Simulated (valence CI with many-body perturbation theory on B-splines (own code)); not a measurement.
**Og⁸⁴⁺: calculated level list**

Method: valence CI with perturbative core correlation (CI+MBPT): six valence electrons over a frozen Dirac-Fock core [Ar] 3d10, radial functions for each j: 9 s, 9 p, 8 d, 6 f, 3 g, 1 h, with the one-electron correlation potential Σ1 (screened to all orders), the two-electron term Σ2, the three-electron term Σ3, Breit, model QED; selected single and double excitations, second order for the rest, scaled by the run's own slope (own B-spline code, finite nucleus).

The last digits are not significant, and no measured levels were compared; by estimate large intervals hold to a few tenths of a per cent, small ones and those within an open d or f shell to about a per cent. Among the levels kept, up to 700 cm⁻¹ of a level comes from second order outside the variational space, and about a tenth of that is noise between levels of different J, which matters for small intervals. The start configuration was taken from a lighter ion of the sequence.

Levels 1 to 37 of 37, with energies above the lowest level, (4s^2 4p1/2^2 4p3/2^2) J=2. "Leading %" is the weight of the configuration and term that name the level; weights of strongly mixed levels are sums over their largest components and can fall short, and the name can then belong to a minority configuration. In the jj column 3d3/2^4 stands for four electrons in 3d with j = 3/2.

| No. | Configuration | Term | J | E (eV) | Leading % | Second component | Leading jj |
| --- | --- | --- | --- | --- | --- | --- | --- |
| 1 | 4s2.4p4 | 3P | 2 | 0.0 | 67 | 33 % 4s2.4p4 1D | 4s^2 4p1/2^2 4p3/2^2 (100 %) |
| 2 | 4s2.4p4 | 1S | 0 | 17.2 | 66 | 34 % 4s2.4p4 3P | 4s^2 4p1/2^2 4p3/2^2 (100 %) |
| 3 | 4s2.4p3.4d | 3D° | 2 | 323.8 | 33 | 19 % 4s2.4p3.4d 3F° | 4s^2 4p1/2^2 4p3/2 4d3/2 (100 %) |
| 4 | 4s2.4p3.4d | 3P° | 0 | 329.9 | 66 | 23 % 4s2.4p3.4d 5D° | 4s^2 4p1/2^2 4p3/2 4d3/2 (100 %) |
| 5 | 4s2.4p3.4d | 3D° | 1 | 331.8 | 36 | 27 % 4s2.4p3.4d 3P° | 4s^2 4p1/2^2 4p3/2 4d3/2 (100 %) |
| 6 | 4s2.4p3.4d | 3F° | 3 | 332.0 | 27 | 22 % 4s2.4p3.4d 3G° | 4s^2 4p1/2^2 4p3/2 4d3/2 (100 %) |
| 7 | 4s2.4p3.4d | 3F° | 4 | 543.9 | 52 | 23 % 4s2.4p3.4d 5D° | 4s^2 4p1/2^2 4p3/2 4d5/2 (100 %) |
| 8 | 4s2.4p3.4d | 3D° | 2 | 554.1 | 34 | 22 % 4s2.4p3.4d 1D° | 4s^2 4p1/2^2 4p3/2 4d5/2 (100 %) |
| 9 | 4s2.4p3.4d | 3D° | 3 | 572.6 | 48 | 15 % 4s2.4p3.4d 1F° | 4s^2 4p1/2^2 4p3/2 4d5/2 (99 %) |
| 10 | 4s2.4p3.4d | 3D° | 1 | 580.5 | 31 | 29 % 4s2.4p3.4d 1P° | 4s^2 4p1/2^2 4p3/2 4d5/2 (100 %) |
| 11 | 4s2.4p2.4d2 | 3F | 2 | 654.1 | 41 | 20 % 4s2.4p2.4d2 5G | 4s^2 4p1/2^2 4d3/2^2 (100 %) |
| 12 | 4s2.4p2.4d2 | 3P | 0 | 672.8 | 59 | 24 % 4s2.4p2.4d2 5D | 4s^2 4p1/2^2 4d3/2^2 (100 %) |
| 13 | 4s2.4p2.4d2 | 3F | 3 | 880.0 | 29 | 16 % 4s2.4p2.4d2 5G | 4s^2 4p1/2^2 4d3/2 4d5/2 (86 %) |
| 14 | 4s2.4p2.4d2 | 1G | 4 | 882.1 | 19 | 16 % 4s2.4p2.4d2 3H | 4s^2 4p1/2^2 4d3/2 4d5/2 (72 %) |
| 15 | 4s2.4p2.4d2 | 3F | 2 | 888.4 | 21 | 14 % 4s2.4p2.4d2 3P | 4s^2 4p1/2^2 4d3/2 4d5/2 (89 %) |
| 16 | 4s2.4p2.4d2 | 3P | 1 | 894.8 | 38 | 29 % 4s2.4p2.4d2 5D | 4s^2 4p1/2^2 4d3/2 4d5/2 (100 %) |
| 17 | 4s2.4p3.4f | 3F | 3 | 906.8 | 29 | 17 % 4s2.4p3.4f 3G | 4s^2 4p1/2^2 4p3/2 4f5/2 (86 %) |
| 18 | 4s2.4p3.4f | 3F | 2 | 912.4 | 35 | 19 % 4s2.4p3.4f 3D | 4s^2 4p1/2^2 4p3/2 4f5/2 (90 %) |
| 19 | 4s2.4p3.4f | 3D | 1 | 915.3 | 60 | 23 % 4s2.4p3.4f 5F | 4s^2 4p1/2^2 4p3/2 4f5/2 (100 %) |
| 20 | 4s2.4p3.4f | 3G | 4 | 925.5 | 21 | 15 % 4s2.4p3.4f 3H | 4s^2 4p1/2^2 4p3/2 4f5/2 (70 %) |
| 21 | 4s2.4p3.4f | 3G | 5 | 981.7 | 53 | 23 % 4s2.4p3.4f 5F | 4s^2 4p1/2^2 4p3/2 4f7/2 (100 %) |
| 22 | 4s2.4p3.4f | 3F | 3 | 982.3 | 33 | 21 % 4s2.4p3.4f 3D | 4s^2 4p1/2^2 4p3/2 4f7/2 (99 %) |
| 23 | 4s2.4p3.4f | 3F | 4 | 984.4 | 48 | 15 % 4s2.4p3.4f 1G | 4s^2 4p1/2^2 4p3/2 4f7/2 (95 %) |
| 24 | 4s2.4p3.4f | 1D | 2 | 997.5 | 29 | 19 % 4s2.4p3.4f 3F | 4s^2 4p1/2^2 4p3/2 4f7/2 (98 %) |
| 25 | 4s2.4p2.4d2 | 3F | 4 | 1121.8 | 34 | 12 % 4s2.4p2.4d2 5D | 4s^2 4p1/2^2 4d5/2^2 (98 %) |
| 26 | 4s2.4p2.4d2 | 3P | 2 | 1127.1 | 23 | 16 % 4s2.4p2.4d2 1D | 4s^2 4p1/2^2 4d5/2^2 (99 %) |
| 27 | 4s2.4p2.4d2 | 3P | 0 | 1143.8 | 62 | 20 % 4s2.4p2.4d2 1S | 4s^2 4p1/2^2 4d5/2^2 (99 %) |
| 28 | 4s2.4p2.4d.4f | 3H° | 4 | 1222.0 | 42 | 23 % 4s2.4p2.4d.4f 5I° | 4s^2 4p1/2^2 4d3/2 4f5/2 (100 %) |
| 29 | 4s2.4p2.4d.4f | 3F° | 2 | 1229.5 | 38 | 11 % 4s2.4p2.4d.4f 1D° | 4s^2 4p1/2^2 4d3/2 4f5/2 (100 %) |
| 30 | 4s2.4p2.4d.4f | 3G° | 3 | 1243.5 | 40 | 16 % 4s2.4p2.4d.4f 5H° | 4s^2 4p1/2^2 4d3/2 4f5/2 (99 %) |
| 31 | 4s2.4p2.4d.4f | 3D° | 1 | 1255.1 | 37 | 12 % 4s2.4p2.4d.4f 1P° | 4s^2 4p1/2^2 4d3/2 4f5/2 (100 %) |
| 32 | 4s2.4p4 | 3P | 1 | 1298.6 | 100 |  | 4s^2 4p1/2 4p3/2^3 (100 %) |
| 33 | 4s2.4p4 | 1D | 2 | 1305.8 | 67 | 33 % 4s2.4p4 3P | 4s^2 4p1/2 4p3/2^3 (100 %) |
| 34 | 4s2.4p2.4d.4f | 3G° | 4 | 1306.5 | 24 | 9 % 4s2.4p2.4d.4f 1G° | 4s^2 4p1/2^2 4d3/2 4f7/2 (99 %) |
| 35 | 4s2.4p2.4d.4f | 3F° | 3 | 1312.6 | 25 | 11 % 4s2.4p2.4d.4f 3D° | 4s^2 4p1/2^2 4d3/2 4f7/2 (99 %) |
| 36 | 4s2.4p2.4d.4f | 3H° | 5 | 1316.3 | 28 | 14 % 4s2.4p2.4d.4f 3I° | 4s^2 4p1/2^2 4d3/2 4f7/2 (98 %) |
| 37 | 4s2.4p2.4d.4f | 3P° | 2 | 1320.0 | 25 | 11 % 4s2.4p2.4d.4f 3D° | 4s^2 4p1/2^2 4d3/2 4f7/2 (100 %) |

The ionisation energy to 4s2.4p3 2P°_3/2 of the next ion comes out as 7477.9 eV. All 37 levels together are meant to be complete up to 1369.0 eV.

The calculation behind this needed 11 min on one thread of Intel Xeon at 2.3 GHz. The host was shared with other jobs.
